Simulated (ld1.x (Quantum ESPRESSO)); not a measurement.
## Before and after: TM potential for Ra

- Element: Ra (Z = 88)
- Generator: ld1.x (Quantum ESPRESSO) 7.5
- Type: norm-conserving Troullier–Martins (Kleinman–Bylander form)
- Functional: LDA (PZ)
- Relativity: scalar-relativistic
- Frozen core: [Rn]
- Valence charge: 2
- Reference configuration: 6d0 7s2 7p0
- Partial waves: 7s (bound): rc 3.25 bohr; 7p (bound, empty): rc 4.05 bohr; 6d (bound, empty): rc 4.20 bohr
- Local potential: all-electron potential smoothed inside 3.55 bohr (lloc = -1)
- Core correction: none

Change: all radii scaled by about 1.33 (s 4.34, p 5.40, d 5.60 bohr); local potential all-electron potential smoothed inside 4.74 bohr (lloc = -1).

Cutoffs: the cutoffs (Ry, on a coarse ladder) from which the occupation-weighted sum of valence levels, in a spherical-Bessel basis at the reference potential, stays within 10 and 1 mRy of its value at 400 Ry; they do not see the model core or the augmentation charge, which bear on the density cutoff. Errors are all-electron minus pseudo energies relative to the spin-unpolarised reference configuration.

Problem. Predict the effect on cutoff, ghosts and configuration errors.

Solution. Both files are very soft, the changed one slightly softer (loose and tight cutoff 6 and 12 Ry → 6 and 6 Ry on this coarse ladder); the bound ghost in s disappears; of the 9 tests that both files solve, the error grows in 3 and shrinks in 5 by more than 15 % and 0.3 meV (median size 40.6 → 39.4 meV).

| quantity | base | changed |
| --- | --- | --- |
| cutoff, loose | 6 Ry | 6 Ry |
| cutoff, tight | 12 Ry | 6 Ry |
| bound ghosts | s | none |
| error for 6d0 7s1 7p0, meV [ΔE 5.65 eV] | +32 | +39 |
| error for 6d0 7s1.5 7p0, meV [ΔE 2.26 eV] | +3.7 | +5.9 |
| error for 6d0 7s1 7p1, meV [ΔE 2.44 eV] | +41 | +21 |
| error for 6d1 7s1 7p0, meV [ΔE 2.01 eV] | +58 | +43 |
| error for 6d0.5 7s1.5 7p0, meV [ΔE 1.00 eV] | +17 | +12 |
| error for 6d0 7s0 7p1, meV [ΔE 8.83 eV] | +943 | +192 |
| error for 6d0 7s0 7p2, meV [ΔE 5.08 eV] | +414 | +125 |
| error for 6d0 7s1 7p0 (spin-polarised), meV [ΔE 5.51 eV] | +119 | +128 |
| error for 6d0 7s1.5 7p0 (spin-polarised), meV [ΔE 2.23 eV] | +14 | +17 |

Base: These tests converged, but a pseudo level misses the all-electron one widely, so the file describes the atom poorly there or has found another state: 6d0 7s0 7p1: empty 6d by 2.2 eV (a node warning on the way). A true bound ghost makes a file unfit for plane-wave use even where its test errors are small: the radial tests pick states by their node count and pass the ghost by.

Two timed runs behind this took 2.4 s of wall time each, on one thread (processor not recorded).
